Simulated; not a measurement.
Reactions of CH$_{7}$BFNSi, SMILES `C[SiH2]B(N)F`.

Calculated with an electronic-structure code (gas phase, PBE0-D4/def2-TZVP geometries, no zero-point term in ΔE). CCSD(T)/CBS is the MP2 limit (def2-TZVPP, def2-QZVPP) plus CCSD(T) − MP2 in def2-TZVPP, frozen cores. This one scheme is used for every species. For Ga outer-core shells are correlated without core-valence functions, which leaves a few kJ/mol of doubt a bond. Scalar relativity is left out up to krypton. Each species was taken in one conformer, which may not be the lowest.

(1) Order these by ΔE at CCSD(T)/CBS, lowest first. (Best estimate.)
A. `C[SiH2]B(N)F` + `C[SiH2]O` → `C[SiH2]OB(N)F` + `C[SiH3]`
B. `C[SiH2]B(N)F` + H₂S → `NB(F)S` + `C[SiH3]`
C. `C[SiH2]B(N)F` + `O[SiH2]F` → `C[SiH2]O[SiH2]F` + `NBF`
D. `C[SiH2]B(N)F` + `S[SiH2]Cl` → `C[SiH2]S[SiH2]Cl` + `NBF`
E. `C[SiH2]B(N)F` + `c1ccncc1` → `Cc1ccccn1` + `NB(F)[SiH3]`
F. `C[SiH2]B(N)F` + `BS` → `BSC` + `NB(F)[SiH3]`
G. `C[SiH2]B(N)F` + `S[SiH2][GaH2]` → `C[SiH2]S[SiH2][GaH2]` + `NBF`

Largest T1 diagnostic: 0.015, for `BS`.

Answers

(1) A (-35.6 kcal/mol), C (-33.1 kcal/mol), G (-24.1 kcal/mol), D (-22.1 kcal/mol), B (-18.5 kcal/mol), E (+4.9 kcal/mol), F (+10.3 kcal/mol).

Wall times of runs on species here: PBE0-D4/def2-TZVP vibrational analysis (15 runs), 2.9 s to 4.7 min each. They ran on 2 to 4 threads of various AMD EPYC, Arm Neoverse and Intel Xeon processors (where recorded), plus one NVIDIA H100 GPU for 2 of the runs. Some shared hosts and GPUs; development build.
